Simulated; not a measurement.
Method: B3LYP-D3(BJ)/def2-SVPD // PBE-D3(BJ)/def2-SVP. Isolated molecules, 0 K electronic values unless said otherwise. One relaxed conformer stands for a flexible species; it need not be the lowest. B3LYP has the VWN-RPA correlation part, as in Gaussian.  In the def2 sets, heavy atoms carry core potentials.

Reference species: Zn2Cp2 (neutral, multiplicity 1).

| Property | Result |
|---|---|
| HOMO | -6.41 eV |
| HOMO–LUMO gap | 6.12 eV |
| vertical electron affinity (Delta-SCF) | -1.04 eV |

After one change: the HOMO increases by 0.30 eV; the HOMO–LUMO gap drops by 1.62 eV; the vertical electron affinity (Delta-SCF) increases by 1.16 eV.

**Question.** Which change was made? The new species is one of these.
A. diberyllocene Be2Cp2
B. Cd2Cp2
C. Mg2Cp2
D. dilithium stannole Li2[C4H4Sn]

**Answer.** B, Cd2Cp2
